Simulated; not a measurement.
def2 core potentials replace the inner electrons of Sn.

These are the program with B3LYP-D3(BJ)/def2-SVP values and carry that method's errors. No frequencies were computed at this level.

Input:
```yaml
crystal:
  periodic: [false, false, false]
  atoms:
    - { symbol: Sn, position_ang: [0.695118, 0.6913, 0.691796] }
    - { symbol: Sn, position_ang: [0.68471, -1.707406, -1.707] }
    - { symbol: Sn, position_ang: [-1.705701, 0.686384, -1.704429] }
    - { symbol: Sn, position_ang: [-1.705491, -1.705978, 0.687692] }
    - { symbol: O, position_ang: [1.66329, -0.518657, -0.518334] }
    - { symbol: O, position_ang: [-0.515152, 1.662222, -0.516693] }
    - { symbol: O, position_ang: [-0.514415, -0.517774, 1.662786] }
    - { symbol: O, position_ang: [-2.654738, -0.503723, -0.504183] }
    - { symbol: O, position_ang: [-0.507507, -2.655591, -0.504432] }
    - { symbol: O, position_ang: [-0.505836, -0.507292, -2.654994] }
    - { symbol: H, position_ang: [1.630268, -2.657751, -2.648755] }
    - { symbol: H, position_ang: [-2.647355, 1.632838, -2.654068] }
    - { symbol: H, position_ang: [-2.65503, -2.647165, 1.634588] }
    - { symbol: C, position_ang: [1.986024, 1.987619, 1.98509] }
    - { symbol: F, position_ang: [2.663018, 2.843586, 1.247172] }
    - { symbol: F, position_ang: [2.84234, 1.252387, 2.66455] }
    - { symbol: F, position_ang: [1.246457, 2.6651, 2.839216] }
basis:
  gaussian: { orbitals: def2-svp }
hamiltonian:
  xc: b3lyp
  dispersion: d3bj
relax:
  max_steps: 150
```

Output:

```
Functional definition: B3LYP
3069 factors; integrals over basis functions are off by at most 3.0e-4 eV
mean field evaluation 1: about -44803.5554 eV, gradient 1.4e2 eV
mean field evaluation 2: about -44644.9444 eV, gradient 2.9e2 eV
mean field evaluation 4: about -44835.8689 eV, gradient 2.9e1 eV
mean field evaluation 8: about -44837.4549 eV, gradient 4.2e-1 eV
mean field evaluation 16: about -44837.6190 eV, gradient 1.2e-3 eV
mean field -44837.61897104 eV, -1647.7521051558 hartree, gradient 5.9e-5 eV, S^2 0.000000; 0 other end points of the search recorded, 0 dependent functions left out
reference -44837.61934718 eV, -1647.7521189789 hartree; 86, 86 occupied and 173, 173 virtual orbitals, 3069 factors
relax step   1: F+E_penalty+E_count = -44838.99900223 eV  Δ(F+E_penalty+E_count) = +0.000e0 eV  max|allowed force component| = 1.309e0 eV/Å  Δτ_max = 0.0000 Å  (32 SCF iters, accepted)
these checks for a lower state are left out or cut short: starts, cluster_reference, orbital_swaps, neighbouring_geometries, increment
3069 factors; integrals over basis functions are off by at most 3.5e-4 eV
mean field -44838.06548387 eV, -1647.7685141999 hartree, gradient 1.0e-5 eV, S^2 0.000000; 0 other end points of the search recorded, 0 dependent functions left out
reference -44838.06586665 eV, -1647.7685282666 hartree; 86, 86 occupied and 173, 173 virtual orbitals, 3069 factors
relax step   2: F+E_penalty+E_count = -44839.41882757 eV  Δ(F+E_penalty+E_count) = -4.198e-1 eV  max|allowed force component| = 3.079e-1 eV/Å  Δτ_max = 0.1104 Å  (33 SCF iters, accepted)
these checks for a lower state are left out or cut short: starts, cluster_reference, orbital_swaps, neighbouring_geometries, increment
3069 factors; integrals over basis functions are off by at most 3.4e-4 eV
mean field evaluation 32: about -44838.0815 eV, gradient 2.5e-4 eV
mean field -44838.08152786 eV, -1647.7691038058 hartree, gradient 1.3e-5 eV, S^2 0.000000; 0 other end points of the search recorded, 0 dependent functions left out
reference -44838.08191148 eV, -1647.7691179032 hartree; 86, 86 occupied and 173, 173 virtual orbitals, 3069 factors
relax step   3: F+E_penalty+E_count = -44839.43441121 eV  Δ(F+E_penalty+E_count) = -1.558e-2 eV  max|allowed force component| = 1.378e-1 eV/Å  Δτ_max = 0.0328 Å  (36 SCF iters, accepted)
these checks for a lower state are left out or cut short: starts, cluster_reference, orbital_swaps, neighbouring_geometries, increment
3069 factors; integrals over basis functions are off by at most 3.4e-4 eV
mean field -44838.08812548 eV, -1647.7693462637 hartree, gradient 2.6e-5 eV, S^2 0.000000; 0 other end points of the search recorded, 0 dependent functions left out
reference -44838.08850853 eV, -1647.7693603406 hartree; 86, 86 occupied and 173, 173 virtual orbitals, 3069 factors
relax step   4: F+E_penalty+E_count = -44839.43974877 eV  Δ(F+E_penalty+E_count) = -5.338e-3 eV  max|allowed force component| = 4.350e-2 eV/Å  Δτ_max = 0.0255 Å  (34 SCF iters, accepted)
these checks for a lower state are left out or cut short: starts, cluster_reference, orbital_swaps, neighbouring_geometries, increment
3069 factors; integrals over basis functions are off by at most 3.4e-4 eV
mean field -44838.08818252 eV, -1647.7693483600 hartree, gradient 2.6e-5 eV, S^2 0.000000; 0 other end points of the search recorded, 0 dependent functions left out
reference -44838.08856562 eV, -1647.7693624384 hartree; 86, 86 occupied and 173, 173 virtual orbitals, 3069 factors
relax step   5: F+E_penalty+E_count = -44839.44004608 eV  Δ(F+E_penalty+E_count) = -2.973e-4 eV  max|allowed force component| = 8.538e-3 eV/Å  Δτ_max = 0.0188 Å  (35 SCF iters, accepted)
these checks for a lower state are left out or cut short: starts, cluster_reference, orbital_swaps, neighbouring_geometries, increment
3069 factors; integrals over basis functions are off by at most 3.4e-4 eV
mean field -44838.08822481 eV, -1647.7693499141 hartree, gradient 1.1e-5 eV, S^2 0.000000; 0 other end points of the search recorded, 0 dependent functions left out
reference -44838.08860792 eV, -1647.7693639932 hartree; 86, 86 occupied and 173, 173 virtual orbitals, 3069 factors
relax step   6: F+E_penalty+E_count = -44839.44011405 eV  Δ(F+E_penalty+E_count) = -6.797e-5 eV  max|allowed force component| = 8.024e-3 eV/Å  Δτ_max = 0.0121 Å  (36 SCF iters, accepted)
these checks for a lower state are left out or cut short: starts, cluster_reference, orbital_swaps, neighbouring_geometries, increment
3069 factors; integrals over basis functions are off by at most 3.4e-4 eV
mean field -44838.08829413 eV, -1647.7693524615 hartree, gradient 2.5e-5 eV, S^2 0.000000; 0 other end points of the search recorded, 0 dependent functions left out
reference -44838.08867727 eV, -1647.7693665417 hartree; 86, 86 occupied and 173, 173 virtual orbitals, 3069 factors
relax step   7: F+E_penalty+E_count = -44839.44019870 eV  Δ(F+E_penalty+E_count) = -8.465e-5 eV  max|allowed force component| = 2.194e-2 eV/Å  Δτ_max = 0.0313 Å  (34 SCF iters, accepted)
these checks for a lower state are left out or cut short: starts, cluster_reference, orbital_swaps, neighbouring_geometries, increment
3069 factors; integrals over basis functions are off by at most 3.4e-4 eV
mean field evaluation 64: about -44837.9368 eV, gradient 5.7e-1 eV
mean field -44838.08834970 eV, -1647.7693545038 hartree, gradient 2.7e-5 eV, S^2 0.000000; 0 other end points of the search recorded, 0 dependent functions left out
reference -44838.08873285 eV, -1647.7693685841 hartree; 86, 86 occupied and 173, 173 virtual orbitals, 3069 factors
relax step   8: F+E_penalty+E_count = -44839.44023534 eV  Δ(F+E_penalty+E_count) = -3.664e-5 eV  max|allowed force component| = 1.486e-2 eV/Å  Δτ_max = 0.0053 Å  (25 SCF iters, accepted)
these checks for a lower state are left out or cut short: starts, cluster_reference, orbital_swaps, neighbouring_geometries, increment
3069 factors; integrals over basis functions are off by at most 3.4e-4 eV
mean field -44838.08843281 eV, -1647.7693575579 hartree, gradient 1.1e-5 eV, S^2 0.000000; 0 other end points of the search recorded, 0 dependent functions left out
reference -44838.08881597 eV, -1647.7693716385 hartree; 86, 86 occupied and 173, 173 virtual orbitals, 3069 factors
relax step   9: F+E_penalty+E_count = -44839.44027707 eV  Δ(F+E_penalty+E_count) = -4.172e-5 eV  max|allowed force component| = 3.407e-3 eV/Å  Δτ_max = 0.0151 Å  (36 SCF iters, accepted)
3069 factors; integrals over basis functions are off by at most 3.4e-4 eV
mean field evaluation 96: about -44838.0884 eV, gradient 1.3e-3 eV
mean field -44838.08843281 eV, -1647.7693575579 hartree, gradient 1.1e-5 eV, S^2 0.000000; 1 other end points of the search recorded, 0 dependent functions left out
reference -44838.08881597 eV, -1647.7693716385 hartree; 86, 86 occupied and 173, 173 virtual orbitals, 3069 factors
Total energy: -44839.44066022 eV, -1647.8190509986 hartree
Atom 0 at     0.695492     0.695830     0.695090 Å, force     0.000812    -0.000071    -0.000232 eV/Å
Atom 1 at     0.714272    -1.708500    -1.721533 Å, force     0.000015     0.000468     0.000292 eV/Å
Atom 2 at    -1.722633     0.714214    -1.707773 Å, force     0.000216    -0.000167     0.000421 eV/Å
Atom 3 at    -1.707912    -1.721754     0.715913 Å, force     0.000337     0.000228    -0.000280 eV/Å
Atom 4 at     1.739168    -0.495635    -0.508375 Å, force    -0.000179     0.000042    -0.000624 eV/Å
Atom 5 at    -0.508431     1.739301    -0.496089 Å, force    -0.000324    -0.000022     0.000490 eV/Å
Atom 6 at    -0.495259    -0.507484     1.739755 Å, force     0.000519    -0.000149     0.000042 eV/Å
Atom 7 at    -2.725452    -0.502359    -0.488363 Å, force     0.000199     0.000046    -0.000300 eV/Å
Atom 8 at    -0.489601    -2.725304    -0.501139 Å, force    -0.000373     0.000143     0.000022 eV/Å
Atom 9 at    -0.503136    -0.490332    -2.724838 Å, force     0.000007    -0.000333     0.000156 eV/Å
Atom 10 at     1.692845    -2.684232    -2.708387 Å, force     0.000010    -0.000170    -0.000020 eV/Å
Atom 11 at    -2.709880     1.692588    -2.683304 Å, force    -0.000010     0.000014    -0.000137 eV/Å
Atom 12 at    -2.683056    -2.708417     1.695259 Å, force    -0.000145     0.000012     0.000027 eV/Å
Atom 13 at     1.971222     1.970917     1.968978 Å, force     0.001806     0.001619     0.001541 eV/Å
Atom 14 at     2.743003     2.766507     1.219076 Å, force    -0.002679    -0.003407     0.002982 eV/Å
Atom 15 at     2.767255     1.221625     2.740890 Å, force    -0.002822     0.002948    -0.002681 eV/Å
Atom 16 at     1.222101     2.743135     2.764842 Å, force     0.002610    -0.001201    -0.001698 eV/Å
Dipole moment:    -0.244936    -0.244760    -0.244498 e Å
```

Cost: around 11 core-minutes (rough).
